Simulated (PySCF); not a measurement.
Isomers of C5H8O2. Method: TDDFT PBE0/def2-SVPD, vertical, gas phase, core orbitals frozen in the response in PySCF. Geometries: GFN2-xTB; one conformer of each isolated species. Triplets are in the Tamm–Dancoff approximation.

Question: Rank by computed lowest singlet excitation energy, lowest first.
A. `C=CC1OCCO1`
B. `C=COCC(C)=O`
C. `C=C(C)C(=O)OC`
D. `CCC(=C=O)OC`
E. `C=CCOC(C)=O`
F. `C=CC(=O)OCC`
G. `C1OCC12COC2`

Answer: D (2.40 eV), B (4.54 eV), F (4.86 eV), C (5.00 eV), E (5.94 eV), A (6.25 eV), G (6.64 eV).

```json
{"SMILES": "CCC(=C=O)OC", "S1 (eV)": "2.40", "α (au)": "68.3", "f (S1)": "0.000", "first f ≥ 0.01 (nm)": "233", "LUMO (eV)": "-1.47", "S1 mainly": "H→L (99%)"}
{"SMILES": "C=COCC(C)=O", "S1 (eV)": "4.54", "α (au)": "68.7", "f (S1)": "0.000", "first f ≥ 0.01 (nm)": "186", "LUMO (eV)": "-0.70", "S1 mainly": "H-1→L (99%)"}
{"SMILES": "C=CC(=O)OCC", "S1 (eV)": "4.86", "α (au)": "69.8", "f (S1)": "0.000", "first f ≥ 0.01 (nm)": "193", "LUMO (eV)": "-1.39", "S1 mainly": "H→L (97%)"}
{"SMILES": "C=C(C)C(=O)OC", "S1 (eV)": "5.00", "α (au)": "68.9", "f (S1)": "0.000", "first f ≥ 0.01 (nm)": "205", "LUMO (eV)": "-1.24", "S1 mainly": "H-1→L (96%)"}
{"SMILES": "C=CCOC(C)=O", "S1 (eV)": "5.94", "α (au)": "67.7", "f (S1)": "0.001", "first f ≥ 0.01 (nm)": "182", "LUMO (eV)": "-0.07", "S1 mainly": "H→L+1 (56%)"}
{"SMILES": "C=CC1OCCO1", "S1 (eV)": "6.25", "α (au)": "64.5", "f (S1)": "0.000", "first f ≥ 0.01 (nm)": "167", "LUMO (eV)": "-0.08", "S1 mainly": "H→L (87%)"}
{"SMILES": "C1OCC12COC2", "S1 (eV)": "6.64", "α (au)": "61.9", "f (S1)": "0.001", "first f ≥ 0.01 (nm)": "178", "LUMO (eV)": "0.54", "S1 mainly": "H-1/H→L+1 (≥91%)"}
```

H and L stand for HOMO and LUMO. A slash joins orbitals within 0.01 eV of each other, whose weights are summed (≥ marks a lower bound).

- `CCC(=C=O)OC`: Löwdin shares by element: HOMO carbon 47% or more, oxygen 42%; LUMO carbon 48% or more, oxygen 39%.
- `C=COCC(C)=O`: S1 has the pattern of n→π* at C=O.
- `C=CC(=O)OCC`: Löwdin shares by element: HOMO oxygen 77%, carbon 17% or more; LUMO carbon 68% or more, oxygen 13% or more (atoms not listed hold the other 20%).
- `C=C(C)C(=O)OC`: Löwdin shares by element: HOMO carbon 72% or more, oxygen 11% or more (atoms not listed hold the other 16%); LUMO carbon 64% or more, oxygen 14% or more (atoms not listed hold the other 22%).
- `C=CCOC(C)=O`: Löwdin shares by element: HOMO carbon 47% or more, oxygen 31% (atoms not listed hold the other 21%); LUMO carbon 73% or more, hydrogen 6% or more (atoms not listed hold the other 21%).
- `C=CC1OCCO1`: Löwdin shares by element: HOMO oxygen 45%, carbon 24% or more (atoms not listed hold the other 31%); LUMO carbon 72% or more, hydrogen 6% or more (atoms not listed hold the other 22%).
- `C1OCC12COC2`: Löwdin shares by element: HOMO (one of a set within 0.03 eV) oxygen 56%, carbon 11% or more (atoms not listed hold the other 32%); LUMO (one of a set within 0.03 eV) carbon 46% or more (atoms not listed hold the other 54%).

Cost: 7 timed runs behind this (TDDFT PBE0/def2-SVPD; inputs of 15 atoms) took 24 to 70 s of wall time each (median 31 s), on one thread of Arm Neoverse V1 or Intel Xeon Platinum 8375C (where recorded). Some hosts were shared, so the times are rough.
